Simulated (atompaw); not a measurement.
**Hf (Z = 72): PAW (atompaw) pseudisation with LDA (PW92), scalar-relativistic reference atom.**

* Element: hafnium (Hf)
* Generator: atompaw 4.2.0.5
* Type: PAW
* Functional: LDA (PW92)
* Relativity: scalar-relativistic
* Frozen core: [Kr] 4d10
* Valence charge: 26
* Reference configuration: 4f13.5 5s2 5p6 5d2.5 6s2 6p0
* Partial waves: 5s (bound): rc 1.45 bohr; 6s (bound): rc 1.80 bohr; 5p (bound): rc 1.70 bohr; 6p (bound, empty): rc 2.00 bohr; 5d (bound): rc 3.00 bohr; 5d channel at 0.85 Ry: rc 3.00 bohr; 4f (bound): rc 0.75 bohr; 4f channel at -0.8 Ry: rc 0.75 bohr
* Local potential: troulliermartins scheme with l = 4 at 0 Ry, radius 2.75 bohr
* Core correction: smooth core density matched at 2.30 bohr
* Augmentation charge: sinc compensation charge, radius 2.70 bohr; PAW radius 3.00 bohr; waves and projectors: custom rrkj gramschmidtortho

All-electron outer shells of the reference configuration (LDA (PW92), scalar-relativistic, ld1.x):

```json
{"shell": "4p", "level (eV)": "-382.83", "outermost node (bohr)": "0.25", "outermost maximum (bohr)": "0.46"}
{"shell": "4d", "level (eV)": "-210.78", "outermost node (bohr)": "0.23", "outermost maximum (bohr)": "0.47"}
{"shell": "5s", "level (eV)": "-69.22", "outermost node (bohr)": "0.55", "outermost maximum (bohr)": "1.01"}
{"shell": "5p", "level (eV)": "-37.27", "outermost node (bohr)": "0.60", "outermost maximum (bohr)": "1.15"}
{"shell": "4f", "level (eV)": "-20.87", "outermost node (bohr)": "–", "outermost maximum (bohr)": "0.45"}
{"shell": "6s", "level (eV)": "-5.39", "outermost node (bohr)": "1.35", "outermost maximum (bohr)": "2.82"}
{"shell": "5d", "level (eV)": "-3.39", "outermost node (bohr)": "0.66", "outermost maximum (bohr)": "1.65"}
{"shell": "6p", "level (eV)": "-1.47", "outermost node (bohr)": "1.64", "outermost maximum (bohr)": "4.00"}
```

**Question.** Does this generation succeed?

**Answer.** No. atompaw 4.2.0.5 stopped with "atompaw: The overlap operator has at least one negative eigenvalue!": the overlap operator built from these waves and projectors is not positive definite.

The atompaw run behind this lasted 32 s of wall time on one thread (processor not recorded).
